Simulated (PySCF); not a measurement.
scandium atom (Sc), doublet.

The PySCF input:
```python
from pyscf import gto, scf, solvent

mol = gto.Mole()
mol.atom = '''
    Sc    0.00000000    0.00000000    0.00000000
'''
mol.basis = '6-31g'
mol.spin = 1
mol.verbose = 3
mol.build()

mf = scf.UHF(mol)
mf = mf.PCM()
mf.with_solvent.method = 'IEF-PCM'
mf.with_solvent.eps = 4.7113
mf.kernel()
```

What does this run give for the total energy, number of basis functions, dipole moment?


```
Item                              Value
-------------------------  ------------
total energy               -759.6743 Eh
number of basis functions            27
dipole moment                    0.00 D
```

These values belong to the state on which the SCF converged, which isn't shown to be the lowest.
